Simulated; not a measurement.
CH4AlNO (`N=C[O][AlH2]`), relaxed with RKS PBE-D4/def2-SVP in the Gaussian-basis code of the program from a rough embedded geometry. The force threshold is 0.03 eV/Å; the program also tests the step.

Total charge 0; spin multiplicity 1.

Start:

```xyz
8

N     0.546    1.351   -0.937
C     1.054    0.978    0.131
O     0.548   -0.123    0.826
Al   -0.806   -1.245    0.411
H    -0.322    0.937   -1.419
H     1.924    1.519    0.510
H    -1.225   -2.456    1.379
H    -1.719   -0.962   -0.900
```

| step | energy (eV) | largest force (eV/Å) | largest move (Å) |
| --- | --- | --- | --- |
| 1 | -11221.3878 | 2.820 | 0.000 |
| 2 | -11221.7460 | 1.172 | 0.156 |
| 3 (rejected) | -11221.7460 | 1.427 | 0.141 |
| 4 | -11221.8545 | 0.679 | 0.070 |
| 5 | -11221.8610 | 0.803 | 0.100 |
| 6 | -11221.8778 | 0.121 | 0.045 |
| 7 | -11221.8803 | 0.067 | 0.031 |
| 8 | -11221.8822 | 0.069 | 0.047 |
| 9 | -11221.8830 | 0.016 | 0.022 |

End:

```xyz
8

N     0.658    1.552   -1.001
C     0.982    0.943    0.071
O     0.413   -0.143    0.653
Al   -0.893   -1.269    0.404
H    -0.166    1.110   -1.449
H     1.850    1.307    0.661
H    -1.005   -2.375    1.534
H    -1.838   -1.125   -0.873
```

Hardware: 2 threads of an Arm Neoverse V1 on a shared host. Wall time 15 s, peak host memory 0.14 GiB.
